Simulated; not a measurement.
Reactions of CH5ClSn (`[CH3][SnH2][Cl]`).

Computed with an electronic-structure code on PBE0-D4/def2-TZVP structures; ΔE is electronic, products minus reactants. CCSD(T)/CBS is the MP2 limit (def2-TZVPP, def2-QZVPP) plus CCSD(T) − MP2 in def2-TZVPP, frozen cores. This one scheme is used for every species, atoms too. Functionals use def2-TZVPP. Open shells (•) are unrestricted, without spin–orbit coupling. Spin–orbit coupling would lower the free atoms: a little for C, Cl; strongly for Sn. def2 core potentials past Kr. Bonds to Ge, Mg, Se, Sn are less sure, by a few kJ/mol each and by 10 to 20 or more in all where they break to atoms, as the def2 sets lack core-valence functions. Scalar relativity is left out up to krypton. Each species was taken in one conformer, which may not be the lowest.

```
                                                                        reaction  CCSD(T)/CBS(def2) (eV)
`[CH3][SnH2][Cl]` + `C[O][GeH]([OH])[Cl]` → `C[O][GeH]([Cl])[O]C` + `[Cl][SnH3]`                    0.97
                          `[CH3][SnH2][Cl]` + `C[SeH]` → `C[Se][SnH2][Cl]` + CH₄                   -1.02
             `[CH3][SnH2][Cl]` + `CC(C)(C)CO` → `O[CH2][SnH2][Cl]` + `CC(C)(C)C`                       ?
 `[CH3][SnH2][Cl]` + `[F][GeH2][SiH2]S` → `[CH3][SnH2][SiH2]S` + `[F][GeH2][Cl]`                    0.05
                                    `[CH3][SnH2][Cl]` + H₂ → `[CH3][SnH3]` + HCl                       ?
                                             `[CH3][SnH2][Cl]` → `Cl[CH2][SnH3]`                    1.87
                                       `[CH3][SnH2][Cl]` → C• + Cl• + 5 H• + Sn•                   25.28
 `[CH3][SnH2][Cl]` + `[F][Mg][O][SiH3]` → `[CH3][SnH2][F]` + `[SiH3][O][Mg][Cl]`                    0.16
                                `[CH3][SnH2][Cl]` + H–F → `[CH3][SnH2][F]` + HCl                    0.41
                             `[CH3][SnH2][Cl]` + CH₃SH → `C[S][SnH2][CH3]` + HCl                       ?
```

Task: Fill in the missing values. (An estimate is asked.)

Result: The calculation gave: `[CH3][SnH2][Cl]` + `CC(C)(C)CO` → `O[CH2][SnH2][Cl]` + `CC(C)(C)C`: +0.36 eV; `[CH3][SnH2][Cl]` + H₂ → `[CH3][SnH3]` + HCl: +0.87 eV; `[CH3][SnH2][Cl]` + CH₃SH → `C[S][SnH2][CH3]` + HCl: +0.38 eV.

Largest T1 diagnostic: 0.013, for `[CH3][SnH2][F]`.

Wall-clock times of runs on species here (2 to 18 atoms): CCSD(T)/def2-QZVPP single point (5 runs), 0.15 to 14 s each on 2 to 4 threads; MP2/def2-QZVPP single point (18 runs), 4.4 to 45 s each on 2 to 4 threads, plus one NVIDIA H100 GPU for 3 of the runs; PBE0-D4/def2-TZVP relaxation (23 runs), 0.15 to 53 s each on 2 to 4 threads, plus one NVIDIA H100 GPU for 3 of the runs; PBE0-D4/def2-TZVP vibrational analysis (17 runs), 0.15 s to 3.1 min each on 2 to 4 threads. They ran on various AMD EPYC, Arm Neoverse and Intel Xeon processors (where recorded). Some hosts and some GPUs were shared, so the times are rough. The program was a development build.
